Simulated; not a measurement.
Neutral tennessine, 117 electrons, occupied as [Rn] 5f14 6d10 7s2 7p5 (a chosen configuration; the ground configuration is not known).

All-electron calculation, Dirac Kohn-Sham, PBE, spin-unpolarised, spherical densities, point nucleus; open shells are shared between the two j in proportion to 2j + 1. Program: a radial shooting solver on a logarithmic mesh with Libxc functionals.

Energy parts (hartree):
| part | energy |
|---|---|
| total | -53840.0035 |
| kinetic | 85084.7929 |
| electron-nucleus | -156890.7722 |
| Hartree | 18743.7427 |
| exchange-correlation | -777.7669 |

Orbitals (lengths in bohr, moments of r in powers of bohr; <r^-3> diverges for s and p1/2; r(max) is where P^2 peaks; r(90%) holds 90 % of the orbital's charge):
orbital     occ.  eigenvalue (hartree)  <r^-3>  r(90%)      <r^2>    r(max)
1s1/2          2             -8053.051       -  0.0171  0.0001162  0.004490
2s1/2          2             -1676.420       -  0.0593   0.001642   0.03120
2p1/2          2             -1623.227       -  0.0497   0.001042   0.01965
2p3/2          4             -1102.008   88000  0.0692   0.002199   0.03281
3s1/2          2             -453.6443       -   0.146    0.01106   0.09106
3p1/2          2             -430.7760       -   0.139   0.009656   0.08270
3p3/2          4             -303.5201   24470   0.174    0.01570    0.1080
3d3/2          4             -273.3633    4446   0.154    0.01142   0.08130
3d5/2          6             -253.2588    2834   0.162    0.01291   0.08723
4s1/2          2             -132.8491       -   0.301    0.04990    0.2026
4p1/2          2             -122.1470       -   0.299    0.04844    0.1974
4p3/2          4             -85.33221    7329   0.364    0.07240    0.2433
4d3/2          4             -70.50647    1314   0.359    0.06815    0.2293
4d5/2          6             -64.96328   804.5   0.375    0.07469    0.2405
4f5/2          6             -45.58058   222.0   0.355    0.06295    0.1953
4f7/2          8             -43.92620   199.0   0.362    0.06578    0.2000
5s1/2          2             -36.36288       -   0.580     0.1902    0.4018
5p1/2          2             -31.60407       -   0.593     0.1970    0.4054
5p3/2          4             -20.71852    2163   0.717     0.2889    0.4898
5d3/2          4             -14.33006   356.2   0.763     0.3193    0.5025
5d5/2          6             -12.86614   213.4   0.798     0.3496    0.5248
6s1/2          2              -7.60034       -    1.15     0.7456    0.7807
6p1/2          2              -5.80485       -    1.22     0.8368    0.8152
5f5/2          6              -5.21826   46.42   0.924     0.4443    0.5519
5f7/2          8              -4.88291   40.97   0.946     0.4651    0.5634
6p3/2          4              -3.25977   476.5    1.53      1.307     1.003
6d3/2          4              -1.24534   57.50    1.91      1.947     1.150
6d5/2          6              -1.01677   32.62    2.04      2.219     1.214
7s1/2          2              -0.90328       -    2.67      3.897     1.670
7p1/2    1.66667              -0.46220       -    3.22      5.494     1.887
7p3/2    3.33333              -0.17469   43.05    4.74      11.47     2.580

The highest occupied level is 7p3/2 at -4.753 eV. The density falls to 0.001 e/bohr^3 at r = 4.92 bohr.

The run behind this took 0.23 s of wall time on one thread of Arm Neoverse V2. The host was shared, so the time is rough.
